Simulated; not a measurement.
Reactions of `CCCCCC=O`.

Calculated with an electronic-structure code (gas phase, PBE0-D4/def2-TZVP geometries, no zero-point term in ΔE). CCSD(T)/CBS is the MP2 limit (def2-TZVPP, def2-QZVPP) plus CCSD(T) − MP2 in def2-TZVPP, frozen cores. This one scheme is used for every species. DFT in def2-TZVPP. For Br outer-core shells are correlated without core-valence functions, which leaves a few kJ/mol of doubt a bond. Scalar relativity is left out up to krypton. One conformer a species, not always the lowest.

```tsv
reaction	ωB97X-V (kJ/mol)	CCSD(T)/CBS(def2) (kJ/mol)
`CCCCCC=O` + `CCCCCS` → `CCCCCCCCCCS` + `C=O`	43	38
`CCCCCC=O` + `CNC` → `CN(C)C=O` + `CCCCC`	-78	-73
`CCCCCC=O` + H₂S → `CCCS` + `CCC=O`	10	11
`CCCCCC=O` → `C=COCCCC`	68	65
`CCCCCC=O` + HBr → `O=CCCBr` + `CCC`	16	16
`CCCCCC=O` → `OC1CCCCC1`	-53	-53
`CCCCCC=O` + `OCO` → `O=CCOCO` + `CCCC`	38	46
`CCCCCC=O` + `CCCCCS` → `CCCCCSCCCCC` + `C=O`	39	36
`CCCCCC=O` → `CC(=O)CC(C)C`	-38	-37
`CCCCCC=O` + `CCO` → `CCCCO` + `CCCC=O`	-2	-1
```

Largest T1 diagnostic: 0.015, for `C=O`.

Wall times of runs on species here: PBE0-D4/def2-TZVP vibrational analysis (10 runs), 2.9 s to 3.7 min each. They ran on 2 to 4 threads of various AMD EPYC and Arm Neoverse processors (where recorded). Some shared hosts; development build.
